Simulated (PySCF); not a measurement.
Highest harmonic wavenumber (cm⁻¹) of eight silicon and germanium compounds: PBE-D3(BJ) beside PBE0-D3(BJ), computed with PySCF for isolated molecules in the bases named; differences from unrounded values. The eight are the first of their class met in an unordered collection, after screening for sound electronic states; none was chosen by its value. Each level has its own optimised geometry.

```json
[
 {"molecule": "CH₆BClO₂Si, SMILES B(O)(O)C[SiH2]Cl", "basis": "def2-SVP", "PBE0-D3(BJ)": "3955", "PBE-D3(BJ)": "3787", "difference": "-168"},
 {"molecule": "C₂H₉FSi₂, SMILES C[SiH2][Si@H](C)F", "basis": "def2-SVP", "PBE0-D3(BJ)": "3169", "PBE-D3(BJ)": "3081", "difference": "-87"},
 {"molecule": "C3H7NSi, SMILES [SiH3]C1=NCC1", "basis": "def2-SVP", "PBE0-D3(BJ)": "3148", "PBE-D3(BJ)": "3051", "difference": "-97"},
 {"molecule": "CH6BClGeO, SMILES CO[B](Cl)[GeH3]", "basis": "def2-SVP", "PBE0-D3(BJ)": "3167", "PBE-D3(BJ)": "3068", "difference": "-98"},
 {"molecule": "FH8NSi3, SMILES [SiH2](N)[SiH2][SiH2]F", "basis": "def2-SVP", "PBE0-D3(BJ)": "3686", "PBE-D3(BJ)": "3556", "difference": "-130"},
 {"molecule": "Si(F)(NMe2) (C2H6FNSi), SMILES N(C)(C)[Si]F (connectivity only; charge and spin as stated), neutral, multiplicity 1", "basis": "def2-SVP", "PBE0-D3(BJ)": "3182", "PBE-D3(BJ)": "3086", "difference": "-97"},
 {"molecule": "C₄H₉FSi, SMILES C[SiH](/C=C\\F)C", "basis": "def2-SVP", "PBE0-D3(BJ)": "3218", "PBE-D3(BJ)": "3121", "difference": "-96"},
 {"molecule": "Si(F)2(H)(nPr) (C3H8F2Si), SMILES CCC[SiH](F)F", "basis": "def2-SVP", "PBE0-D3(BJ)": "3153", "PBE-D3(BJ)": "3063", "difference": "-90"}
]
```

PBE-D3(BJ) lies below PBE0-D3(BJ) in 8 and above it in 0 of the eight; the mean signed difference is -108 and the largest -168 cm⁻¹.
